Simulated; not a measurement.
Coupled-cluster diagnostics for the cluster Sn2H2⁻.

Geometry of the doublet (PBE-D4/def2-TZVPD):

Cartesian coordinates in Å:
```
Sn 1.102 -1.045 -0.765
Sn 0.577 0.867 1.350
H -0.474 -0.878 -1.649
H -1.205 1.055 1.065
```

In the def2 sets Sn takes a core potential; there is no spin–orbit coupling. Correlated methods freeze 8 core orbitals; core or outer-core shells of Sn are correlated, in sets that lack core-valence functions. Another isomer (doublet) lies 0.09 eV lower at PBE0-D4/def2-TZVPD; other spin states weren't run for this one.

(1) Estimate the CCSD(T) correlation energy, the shares of MP2 and (T), T1 and the reference's ⟨S²⟩ for: charge -1, doublet, own geometry in def2-TZVPPD; and the rough time on 4 threads of Arm Neoverse V2 on a shared host.

Results:

(1) 
```tsv
state	basis	correlation (eV)	MP2 share (%)	(T) share (%)	T1	⟨S²⟩ (pure)	wall time	remarks
charge -1, doublet, own geometry	def2-TZVPPD	-17.896	95.8	3.3	0.042	1.02 (0.75)	2 min	spin-contaminated
```
Customary marks for T1 are 0.02 (closed shells), 0.045 (open shells) and about 0.05 (3d metals). T1 exceeds 0.02 in 1 of 1 rows and 0.045 in 0; the higher it lies, the less the single-reference result can be trusted.
